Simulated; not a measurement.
Reaction (cleavage of the Si–Si bond): `C[SiH](F)[SiH2]F` + `CO[SiH2]S` → `CO[SiH2]S[SiH2]F` + `C[SiH2]F`

Isolated molecules relaxed with PBE0-D4/def2-TZVP; ΔE leaves out vibrations. CBS: MP2 limit from def2 TZ/QZ plus the TZ coupled-cluster correction, frozen cores. This one scheme is used for every species. Each species was taken in one conformer, which may not be the lowest.

```tsv
species	CCSD(T)/def2-TZVPP energy (Eh)
`C[SiH](F)[SiH2]F`	-819.36436
`CO[SiH2]S`	-803.61698
`CO[SiH2]S[SiH2]F`	-1193.11055
`C[SiH2]F`	-429.90582
```

Q: Work out ΔE.

A: ΔE = (-1193.11055) + (-429.90582) − (-819.36436) − (-803.61698) = -0.03503 Eh = -0.95 eV. CCSD(T)/CBS gives -0.97 eV.

Largest T1 diagnostic among the species: 0.012.

The D4 term adds −0.09 eV with B3LYP and −0.05 eV with PBE0; it sums over pairs of atoms, weighted by their polarisabilities, and B3LYP, whose exchange is more repulsive, gets the larger term. From PBE to PBE0 (25 % exact exchange), in def2-TZVPP and without D4, ΔE moves by −0.06 eV.

B3LYP here is the variant with VWN-RPA as its local correlation; programs differ in this.

Wall-clock times of runs on species here: PBE0-D4/def2-TZVP vibrational analysis (3 runs), 42 s to 2.2 min each. They ran on 2 to 4 threads of AMD EPYC 7R13 or Arm Neoverse V1, plus one NVIDIA H100 GPU for one of the runs. Shared hosts and GPUs; development build.
